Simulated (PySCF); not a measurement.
Rigid-rotor lines calculated for a species of formula C3H9BO (commonest isotopes; PySCF, PBE0-D3(BJ)/def2-SVP geometry optimisation, gas phase), labelled J(Ka,Kc):

```tsv
transition	MHz
1(0,1) ← 0(0,0)	4262.8
2(1,2) ← 1(1,1)	8404.6
2(1,1) ← 1(1,0)	8646.4
1(1,1) ← 0(0,0)	24155.6
2(0,2) ← 1(0,1)	8525.0
```

Problem. Find the rotational constants.

Solution. 1(0,1) ← 0(0,0) is B + C, 2(1,1) ← 1(1,0) is 3B + C and 2(1,2) ← 1(1,1) is B + 3C, so B − C is half the difference of the last two, 120.9 MHz. 1(1,1) ← 0(0,0) is A + C. A = 22084.7, B = 2191.8, C = 2070.9 MHz.

Problem. What moments of inertia, asymmetry and inertial defect follow?

Solution. I = 505379 MHz·u·Å² over each constant: Ia = 22.88, Ib = 230.58, Ic = 244.03 u·Å²; κ = (2B − A − C)/(A − C) = -0.988 (near-prolate asymmetric top); Δ = Ic − Ia − Ib = -9.42 u·Å².

Problem. Which dipole components do these lines need?

Solution. μa and μb (a-type: ΔKa even, ΔKc odd; b-type: both odd). The calculation gives |μa| = 0.61 D, |μb| = 0.67 D, |μc| = 0.00 D.

Problem. Where do these fall, and of which type are they? 3(1,2) ← 2(1,1); 3(0,3) ← 2(0,2); 3(3,0) ← 2(2,1); 2(2,1) ← 1(1,0); 4(4,0) ← 4(3,1); 2(2,0) ← 1(1,1); 4(3,1) ← 3(3,0); 2(1,2) ← 1(0,1); 4(2,2) ← 3(2,1); 4(3,2) ← 3(2,1); 4(2,2) ← 4(1,3); 4(3,2) ← 4(2,3); 4(1,3) ← 4(1,4); 4(4,1) ← 3(3,0); 3(2,1) ← 2(2,0).

Solution. 
```
     transition     MHz  type  branch
4(1,3) ← 4(1,4)    1209     a       Q
3(0,3) ← 2(0,2)   12786     a       R
3(2,1) ← 2(2,0)   12790     a       R
3(1,2) ← 2(1,1)   12969     a       R
4(3,1) ← 3(3,0)   17052     a       R
4(2,2) ← 3(2,1)   17056     a       R
2(1,2) ← 1(0,1)   28297     b       R
4(2,2) ← 4(1,3)   59265     b       Q
2(2,1) ← 1(1,0)   68325     b       R
2(2,0) ← 1(1,1)   68446     b       R
4(3,2) ← 4(2,3)   99768     b       Q
3(3,0) ← 2(2,1)  112555     b       R
4(3,2) ← 3(2,1)  116816     b       R
4(4,0) ← 4(3,1)  139672     b       Q
4(4,1) ← 3(3,0)  156724     b       R
```

Problem. Which structure gave them?

Solution. `BCCOC`, point group Cs. Three constants can't fix a structure by themselves; this is the one that was computed:
```
atom  x, y, z in Å
B1     2.527   -0.237   -0.015
C2     1.186    0.485    0.300
C3    -0.099   -0.193   -0.114
O4    -1.188    0.598    0.263
C5    -2.419    0.042   -0.074
H6     2.568   -1.315   -0.569
H7     3.572    0.285    0.302
H8     1.238    1.502   -0.137
H9     1.171    0.690    1.390
H10   -0.169   -1.199    0.353
H11   -0.105   -0.363   -1.212
H12   -3.208    0.730    0.261
H13   -2.524   -0.106   -1.168
H14   -2.581   -0.940    0.414
```

The values belong to one conformer (point group Cs) with, in the numbering `[BH2:1][CH2:2][CH2:3][O:4][CH3:5]`, H–B1–C2–C3 0° and 180°, B1–C2–C3–O4 179°, C2–C3–O4–C5 180°. Stationary, but not proved a minimum. No vibrational averaging or centrifugal distortion is included, and the geometry carries the error of its method. A rigid rotor knows nothing of internal rotation, which can split or shift real lines. Quadrupole hyperfine structure (11B) is left out.

Run time: the PBE0-D3(BJ)/def2-SVP geometry optimisation behind this (14 atoms in its input) took 49 s (wall time) on one thread of Arm Neoverse N1, with a peak memory of 0.47 GiB. The host was shared with other jobs, which can slow a run.
